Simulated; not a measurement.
A geometry optimisation was started from the structure below. SnI4 (intended: SMILES [I][Sn]([I])([I])[I]), every atom displaced at random, sigma 0.10 A.

```xyz
5

I     -1.4806    -0.7920    -2.1819
Sn    -0.0360     0.0293    -0.0254
I      0.4739     2.6573    -0.0208
I      2.3852    -1.3372    -0.2244
I     -1.3425    -0.5574     2.4526
```
Charge 0, spin multiplicity 1.

Question: What does the optimisation end at, by PBE0/def2-TZVP with def2 ECPs, restricted?

Answer: After 4 energy evaluations the energy has fallen by 5.63 kcal/mol and the intended bonds are there. The end point (Td): minimum.

Final geometry:
```xyz
5

I     -1.5214    -0.7098    -2.0740
Sn     0.0002     0.0000    -0.0002
I      0.4524     2.6283    -0.0874
I      2.3239    -1.3067    -0.1119
I     -1.2550    -0.6118     2.2735
```

Bonds are judged by distance (1.2 times the sum of covalent radii, 1.32 for bridging hydrogen, 1.5 where pieces are held stiffly; atoms across a flat four-ring of two O, N, S or halogen bridges, and doubly bridged s-block atoms, are not joined).
